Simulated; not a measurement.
Born–Oppenheimer molecular dynamics of CH$_{4}$AlFS (8 atoms, charge 0, multiplicity 1). It starts from a relaxed structure.

Computed with UKS BHLYP/STO-3G.

```
ensemble                      : NVE (velocity Verlet)
time step                     : 0.5 fs
steps asked                   : 100
starting velocities drawn for : 300 K
masses                        : H 10 u
seed                          : 213681
```

First frame:

```xyz
8
Properties=species:S:1:pos:R:3
F -1.800 1.329 -0.026
Al -0.246 1.050 -0.404
C 0.666 -0.243 0.614
S -0.007 -1.327 -0.756
H 0.444 1.803 -1.472
H 0.321 -0.619 1.575
H 1.751 -0.308 0.575
H -1.129 -1.685 -0.105
```

**Question.** What does the run give?

**Answer.** All steps were run.

```
steps done                                               : 100
time covered                                             : 50 fs
mean temperature over the second half                    : 167 K
spread of the potential energy over the second half      : 3.4 meV per atom
mean potential energy of the second half above the start : 12.9 meV per atom
```

The conserved energy stayed within 0.036 meV per atom of its start (net change 0.033 meV per atom), so the integration is sound. A run of 0.05 ps of so small a system gives no equilibrium averages. Limits of this set-up: minimal basis.

**Question.** What happens to the structure?

**Answer.** The same pairs are bonded in the first frame and the last. Pairs count as bonded within 1.25 times the sum of covalent radii (0.12 Å more for H–H). Another seed would give other details.

**Question.** How do temperature and energy run in time?

**Answer.** 
```json
{"time (fs)": "0.0", "T (K)": "300", "potential energy less start (eV)": "0.000", "conserved less start (meV/atom)": "0.00"}
{"time (fs)": "4.0", "T (K)": "215", "potential energy less start (eV)": "0.066", "conserved less start (meV/atom)": "0.02"}
{"time (fs)": "8.0", "T (K)": "150", "potential energy less start (eV)": "0.117", "conserved less start (meV/atom)": "0.03"}
{"time (fs)": "12.0", "T (K)": "159", "potential energy less start (eV)": "0.109", "conserved less start (meV/atom)": "0.01"}
{"time (fs)": "16.0", "T (K)": "96", "potential energy less start (eV)": "0.158", "conserved less start (meV/atom)": "0.03"}
{"time (fs)": "20.0", "T (K)": "92", "potential energy less start (eV)": "0.162", "conserved less start (meV/atom)": "0.02"}
{"time (fs)": "24.0", "T (K)": "117", "potential energy less start (eV)": "0.142", "conserved less start (meV/atom)": "0.02"}
{"time (fs)": "28.0", "T (K)": "139", "potential energy less start (eV)": "0.125", "conserved less start (meV/atom)": "0.03"}
{"time (fs)": "32.0", "T (K)": "210", "potential energy less start (eV)": "0.070", "conserved less start (meV/atom)": "0.01"}
{"time (fs)": "36.0", "T (K)": "204", "potential energy less start (eV)": "0.075", "conserved less start (meV/atom)": "0.02"}
{"time (fs)": "40.0", "T (K)": "161", "potential energy less start (eV)": "0.108", "conserved less start (meV/atom)": "0.03"}
{"time (fs)": "44.0", "T (K)": "188", "potential energy less start (eV)": "0.087", "conserved less start (meV/atom)": "0.01"}
{"time (fs)": "48.0", "T (K)": "128", "potential energy less start (eV)": "0.134", "conserved less start (meV/atom)": "0.02"}
```

The run took 4.5 min on 1 thread of Intel(R) Xeon(R) Processor @ 2.70GHz (shared host), peak memory 0.13 GiB.
